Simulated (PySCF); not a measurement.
From results back to the method.

Compound: C3H9As.
InChI=1S/C3H9As/c1-2-3-4/h2-4H2,1H3

The closed-shell ground state was solved 6 times with PySCF (density fitting, gas phase), always with PBE0, in these basis sets: 6-31G, 6-31G*, STO-3G, aug-cc-pVDZ, def2-TZVP and pcSseg-2. Geometry: PBE0-D3(BJ)/def2-SVP, one conformer, isolated molecule. Relativistic effects, spin–orbit coupling among them, are left out although an element past zinc is present.

```tsv
row	total energy (Eh)	HOMO (eV)	LUMO (eV)	dipole (D)
P	-2328.5776	-4.56	6.13	1.07
Q	-2354.7802	-6.89	0.93	1.41
R	-2355.2649	-7.07	0.16	1.19
S	-2355.1611	-7.04	-0.25	1.18
T	-2354.8831	-6.94	0.96	1.33
U	-2355.2204	-7.04	0.44	1.15
```

Problem. Which basis belongs to which row?

Solution. P = STO-3G, Q = 6-31G, R = pcSseg-2, S = aug-cc-pVDZ, T = 6-31G*, U = def2-TZVP. From the lowest total energy up: pcSseg-2 (297 functions) 0 eV; def2-TZVP (195 functions) +1.21 eV; aug-cc-pVDZ (186 functions) +2.83 eV; 6-31G* (92 functions) +10.39 eV; 6-31G (72 functions) +13.19 eV; STO-3G (42 functions) +726.20 eV.

The values belong to the conformer `[CH3:1][CH2:2][CH2:3][AsH2:4]`: C1–C2–C3–As4 64°, H–As4–C3–C2 162°, H–As4–C3–C2 69°.

Time and hardware: 6 timed runs behind this (inputs of 13 atoms) took 2.9 to 36 s of wall time each (median 11 s), on one thread of Arm Neoverse V2. For example: PBE0/STO-3G NMR shielding, 2.9 s; PBE0/6-31G* NMR shielding, 5.9 s; PBE0/def2-TZVP NMR shielding, 16 s; PBE0/pcSseg-2 NMR shielding, 36 s. This isn't a like-for-like benchmark. The hosts were shared, so the times are rough.
